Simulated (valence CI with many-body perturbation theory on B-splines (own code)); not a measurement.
Results of a calculation; reference values are marked as such.
Basis-set convergence for Ac26+

Method: valence CI with perturbative core correlation (CI+MBPT): three valence electrons over a frozen Dirac-Fock core [Kr] 4d10 4f14, a basis of 9 s, 9 p, 8 d, 6 f, 3 g, 1 h functions for each j, with the one-electron correlation potential Σ1, the two-electron term Σ2, the three-electron term Σ3, Breit, model QED; selected CI, second order for the rest, scaled by the run's own slope (own B-spline code, finite nucleus).

The last digits are not significant, and no measured levels were compared; by estimate large intervals hold to a few tenths of a per cent, small ones and those within an open d or f shell to about a per cent. The list stops below the first excitations out of the core.

The reference run has the lowest level (5s^2 5p1/2) J=1/2 and an ionisation energy of 802.251 eV. Its largest variational space holds 4351 state functions.

Levels are named by their leading jj configuration (3d3/2^4 stands for four electrons in 3d with j = 3/2), which in mixed levels can hold well under half, so a name can repeat and another be missing. Letters in brackets count levels of one name in rising energy.

Changed runs:
A. basis 6 s, 6 p, 5 d, 3 f, 1 g
B. basis 5 s, 5 p, 4 d, 2 f

Excitation energies of the reference run in cm⁻¹, and shifts in cm⁻¹:

```json
{"Level": "(5s^2 5p3/2) J=3/2", "Reference": "452276", "A": "-40", "B": "-72"}
{"Level": "(5s 5p1/2^2) J=1/2", "Reference": "487472", "A": "-28", "B": "-34"}
{"Level": "(5s 5p1/2 5p3/2) J=3/2 [a]", "Reference": "880133", "A": "-191", "B": "-488"}
{"Level": "(5s 5p1/2 5p3/2) J=5/2", "Reference": "918864", "A": "-86", "B": "-140"}
{"Level": "(5s 5p1/2 5p3/2) J=3/2 [b]", "Reference": "970146", "A": "+10", "B": "+155"}
{"Level": "(5s 5p1/2 5p3/2) J=1/2", "Reference": "978080", "A": "+22", "B": "+146"}
{"Level": "Ionisation energy (eV)", "Reference": "802.251", "A": "-0.026", "B": "-0.064"}
```

Run times: 3 timed runs behind this took 91 s to 2.1 min of wall time each, on one thread of Arm Neoverse N1. The hosts were shared with other jobs, which can slow a run.
